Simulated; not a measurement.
Input (PBE0/def2-SVP):

Input:
```yaml
crystal:
  periodic: [false, false, false]
  atoms:
    - {symbol: C, position_ang: [-2.25443518, -0.24941278, -0.10190078]}
    - {symbol: C, position_ang: [-0.89118174, -0.22730850, 0.09944638]}
    - {symbol: C, position_ang: [-0.06478935, -0.93985510, 1.00955811]}
    - {symbol: C, position_ang: [1.30729088, -0.64122786, 0.91218248]}
    - {symbol: C, position_ang: [1.64589286, 0.28581997, -0.03821199]}
    - {symbol: S, position_ang: [0.18564864, 0.82814991, -0.86831783]}
    - {symbol: H, position_ang: [-2.87857442, -0.89863863, 0.49970303]}
    - {symbol: H, position_ang: [-2.73536334, 0.36592528, -0.84938252]}
    - {symbol: H, position_ang: [-0.47911109, -1.65090964, 1.71296294]}
    - {symbol: H, position_ang: [2.05275261, -1.11217560, 1.54664688]}
    - {symbol: H, position_ang: [2.61325314, 0.67730567, -0.30329017]}
basis:
  gaussian:
    orbitals: def2-SVP
hamiltonian:
  xc: {name: PBE0}
total_charge: -1
```

Output:

```
Functional definition: PBE0
integrals: 0.06 GiB planned
1288 factors; their error is unknown
mean field: 0.46 GiB planned
mean field evaluation 1: about -16076.7897 eV, gradient 5.0e1 eV
mean field evaluation 2: about -16070.3129 eV, gradient 6.7e1 eV
mean field evaluation 4: about -16083.3619 eV, gradient 7.6e0 eV
mean field evaluation 8: about -16083.5195 eV, gradient 1.4e-1 eV
mean field evaluation 16: about -16083.5622 eV, gradient 1.6e-4 eV
mean field -16083.56216548 eV, -591.0600077513 hartree, gradient 6.9e-5 eV, S^2 0.000000; 0 other end points of the search recorded, 0 dependent functions left out
reference -16083.56218700 eV, -591.0600085422 hartree; 26, 26 occupied and 87, 87 virtual orbitals, 1288 factors
Total energy: -16083.56218700 eV, -591.0600085422 hartree
```

It need not be the lowest isomer of its formula. Whether it binds its extra electron was not tested at this geometry.
